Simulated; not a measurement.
The gradient vanishes at this geometry of O2Ti (point group D∞h).

```xyz
3

O      0.0000     0.0000    -1.7173
Ti     0.0000     0.0000     0.0000
O      0.0000     0.0000     1.7173
```
Charge 0, spin multiplicity 1.

Problem. A frequency calculation with PBE-D3(BJ)/def2-TZVP, restricted follows. What does it show?

Solution. Saddle of order 2, 443i, 443i cm⁻¹. Modes (cm⁻¹): 443i, 443i, 860, 892. The lowest imaginary mode moves mainly O1, O3, Ti2. Stepping along it and relaxing lowers the energy by 47.7 kcal/mol: the network is kept, and the end is a bent chain O–Ti–O (that point against this one: O–Ti 1.65 against 1.72 Å; sorted bond angles differing by up to 69°), and the point group is then C2v (minimum). The finite-difference Hessian keeps the D3 coordination weights fixed. The multiplicity was held at 1; other spin states were not compared, and one may lie lower.
